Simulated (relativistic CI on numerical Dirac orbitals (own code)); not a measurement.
Radial Dirac CI calculation of Bi²⁸⁺.

Command:

```sh
python run_levels.py task.json out
```

Input:

```
atom Bi  Z=83  charge=28  electrons=55
nucleus A=209  rms_radius_fm=5.5211
hamiltonian dirac-coulomb  breit=on  qed=on  c_scale=1
orbitals kli  potential=per-configuration
slater_scale 1
correlation none
mixing on
grid step=0.0125 r_max=5.1
scf mixing=0.4 start=green max_iterations=56 tolerance=1e-14 node_fill=0.05
configurations
  [Kr] 4d10 4f9
  [Ar] 3d10 4s 4p6 4d10 4f10
  [Ar] 3d10 4p6 4d10 4f11
end
```

Output:

```
SCF 1: [Kr] 4d10 4f9
 iter      energy (Ha)   residual   last orbital (Ha)
    1    -20858.170737   7.76e+00    -78.55675
    2    -21117.696455   3.92e+00    -54.91194
    3    -21196.900833   4.37e-01    -36.37105
    4    -21198.391225   2.69e-01    -37.80256
    5    -21198.688631   2.84e-02    -36.58678
    6    -21198.691190   1.18e-03    -36.47255
    7    -21198.691399   4.27e-04    -36.46252
    8    -21198.691455   2.48e-05    -36.46452
    9    -21198.691460   9.03e-06    -36.46462
   10    -21198.691459   7.47e-08    -36.46458
   11    -21198.691459   7.47e-09    -36.46458
   12    -21198.691459   2.75e-11    -36.46458
   13    -21198.691459   1.44e-11    -36.46458
   14    -21198.691459   2.39e-11    -36.46458
   15    -21198.691459   6.67e-12    -36.46458
   16    -21198.691459   8.11e-12    -36.46458
   17    -21198.691459   2.62e-12    -36.46458
   18    -21198.691459   3.94e-12    -36.46458
   19    -21198.691459   2.98e-12    -36.46458
   20    -21198.691459   2.00e-12    -36.46458
   21    -21198.691459   1.71e-12    -36.46458
   22    -21198.691459   1.10e-12    -36.46458
   23    -21198.691459   7.21e-13    -36.46458
   24    -21198.691459   7.92e-13    -36.46458
   25    -21198.691459   1.36e-13    -36.46458
   26    -21198.691459   2.70e-13    -36.46458
   27    -21198.691459   2.15e-13    -36.46458
   28    -21198.691459   2.24e-13    -36.46458
   29    -21198.691459   2.27e-13    -36.46458
   30    -21198.691459   1.92e-13    -36.46458
   31    -21198.691459   1.08e-13    -36.46458
   32    -21198.691459   1.20e-13    -36.46458
   33    -21198.691459   8.22e-14    -36.46458
   34    -21198.691459   6.21e-15    -36.46458
SCF 2: [Ar] 3d10 4s 4p6 4d10 4f10
 iter      energy (Ha)   residual   last orbital (Ha)
    1    -20822.947874   7.79e+00    -78.55675
    2    -21087.832979   3.92e+00    -54.82713
    3    -21167.436728   4.49e-01    -36.38360
    4    -21169.054870   2.80e-01    -37.86893
    5    -21169.379961   3.09e-02    -36.62020
    6    -21169.382876   1.68e-03    -36.49221
    7    -21169.383220   6.40e-04    -36.48447
    8    -21169.383312   3.23e-05    -36.48735
    9    -21169.383319   8.88e-06    -36.48747
   10    -21169.383317   6.64e-08    -36.48743
   11    -21169.383317   1.01e-08    -36.48743
   12    -21169.383317   2.74e-11    -36.48743
   13    -21169.383317   1.36e-11    -36.48743
   14    -21169.383317   1.24e-11    -36.48743
   15    -21169.383317   1.85e-12    -36.48743
   16    -21169.383317   1.59e-12    -36.48743
   17    -21169.383317   2.14e-12    -36.48743
   18    -21169.383317   1.14e-12    -36.48743
   19    -21169.383317   5.36e-13    -36.48743
   20    -21169.383317   2.38e-13    -36.48743
   21    -21169.383317   1.13e-13    -36.48743
   22    -21169.383317   1.48e-14    -36.48743
   23    -21169.383317   2.00e-14    -36.48743
   24    -21169.383317   1.70e-14    -36.48743
      ... 16 steps not shown
SCF 3: [Ar] 3d10 4p6 4d10 4f11
 iter      energy (Ha)   residual   last orbital (Ha)
   15    -21139.971667   1.99e-12    -36.51074
   16    -21139.971667   5.17e-12    -36.51074
   17    -21139.971667   5.09e-13    -36.51074
   18    -21139.971667   8.32e-13    -36.51074
   19    -21139.971667   5.98e-13    -36.51074
   20    -21139.971667   2.47e-13    -36.51074
   21    -21139.971667   2.97e-13    -36.51074
   22    -21139.971667   2.30e-13    -36.51074
   23    -21139.971667   1.57e-13    -36.51074
   24    -21139.971667   2.06e-13    -36.51074
   25    -21139.971667   8.57e-14    -36.51074
   26    -21139.971667   7.89e-15    -36.51074
orbital energies (Ha): 3d5/2 -126.2009  4p1/2 -59.9087  4p3/2 -54.8594  4d3/2 -47.3503  4d5/2 -46.3614  4s -64.5199  4f5/2 -36.7204  4f7/2 -36.4646
configuration averages (Ha): Dirac-Coulomb, Breit, QED
  4s2 4f9                     -21198.691459   25.657133   17.808352
  4s 4f10                     -21169.383317   25.587518   17.741470
  4f11                        -21139.971667   25.519079   17.674551
levels: no., configuration, term, J, E (cm-1), weight
   1 4s2 4f9                6H*  15/2             0.0  0.65
   2 4s2 4f9                4F*  9/2          27879.2  0.42
   3 4s2 4f9                6F*  11/2         29595.4  0.37
   4 4s2 4f9                6H*  13/2         34880.9  0.80
   5 4s2 4f9                4D*  3/2          50097.2  0.32
   6 4s2 4f9                6F*  11/2         50361.4  0.40
   7 4s2 4f9                6H*  9/2          56188.3  0.43
   8 4s2 4f9                6F*  7/2          58206.4  0.55
   9 4s2 4f9                2K*  15/2         59030.7  0.25
  10 4s2 4f9                6H*  7/2          61719.5  0.43
  11 4s2 4f9                6H*  5/2          65001.2  0.24
  12 4s2 4f9                6F*  5/2          71179.3  0.44
  13 4s2 4f9                6F*  1/2          72121.9  0.48
  14 4s2 4f9                4K*  17/2         76519.3  0.47
lowest total energy -21156.144196 Ha
end: converged
```

Against the reference input this run has: SCF tolerance 1e-14. The reference run ends at -21156.144196 Ha with Breit and QED terms. The iteration limit was 56 against 150. The change (SCF tolerance 1e-14) leaves the energy and the levels as they were.
